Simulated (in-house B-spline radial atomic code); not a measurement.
RPA and G0W0 for the californium ion Cf⁵⁺, [Rn] 5f7, highest spin, as one setting changes: the share of exact exchange in the PBE hybrid start. A dash marks a level of low quasi-particle weight. Computed with an all-electron radial atomic-structure program (B-spline basis): all electrons, scalar-relativistic (spin-free one-electron X2C), finite nucleus, each spin shell either full or empty, empty states to l = 9 with an (l + 1/2)⁻⁴ tail; G0W0 by contour deformation at full frequency.

Without the two-electron picture change, the correlation of inner shells comes somewhat too large for so heavy an element.

```json
{"share of exact exchange in the PBE hybrid start": "0", "mean-field level (eV)": "-67.97", "G0W0 level (eV)": "5f up -76.96", "RPA correlation (Eh)": "-8.8055"}
{"share of exact exchange in the PBE hybrid start": "0.1", "mean-field level (eV)": "-69.08", "G0W0 level (eV)": "5f up -77.07", "RPA correlation (Eh)": "-8.7499"}
{"share of exact exchange in the PBE hybrid start": "0.2", "mean-field level (eV)": "?", "G0W0 level (eV)": "?", "RPA correlation (Eh)": "?"}
{"share of exact exchange in the PBE hybrid start": "0.3", "mean-field level (eV)": "-71.32", "G0W0 level (eV)": "5f up -77.21", "RPA correlation (Eh)": "-8.6429"}
{"share of exact exchange in the PBE hybrid start": "0.4", "mean-field level (eV)": "-72.45", "G0W0 level (eV)": "5f up -77.26", "RPA correlation (Eh)": "-8.5914"}
{"share of exact exchange in the PBE hybrid start": "0.5", "mean-field level (eV)": "-73.58", "G0W0 level (eV)": "5f up -77.30", "RPA correlation (Eh)": "-8.5411"}
{"share of exact exchange in the PBE hybrid start": "0.6", "mean-field level (eV)": "-74.72", "G0W0 level (eV)": "5f up -77.33", "RPA correlation (Eh)": "-8.4919"}
{"share of exact exchange in the PBE hybrid start": "0.7", "mean-field level (eV)": "?", "G0W0 level (eV)": "?", "RPA correlation (Eh)": "?"}
{"share of exact exchange in the PBE hybrid start": "0.8", "mean-field level (eV)": "-77.01", "G0W0 level (eV)": "5f up -77.37", "RPA correlation (Eh)": "-8.3966"}
{"share of exact exchange in the PBE hybrid start": "0.9", "mean-field level (eV)": "-78.17", "G0W0 level (eV)": "5f up -77.39", "RPA correlation (Eh)": "-8.3504"}
{"share of exact exchange in the PBE hybrid start": "1", "mean-field level (eV)": "-79.33", "G0W0 level (eV)": "5f up -77.40", "RPA correlation (Eh)": "-8.3052"}
```

(1) What belongs in the row for 0.2?

(2) What belongs in the row for 0.7?

(3) At what share of exact exchange does G0W0 leave the highest level unchanged?

Answers

(1) mean-field level (eV): -70.20; G0W0 level (eV): 5f up -77.15; RPA correlation (Eh): -8.6957.

(2) mean-field level (eV): -75.86; G0W0 level (eV): 5f up -77.35; RPA correlation (Eh): -8.4437.

(3) Near 0.83, where the shift changes sign (-0.361 eV at 0.8, +0.780 eV at 0.9).

Time and hardware: 8 timed runs behind this took 18 to 20 s of wall time each (median 18 s), on one thread (processor not recorded).
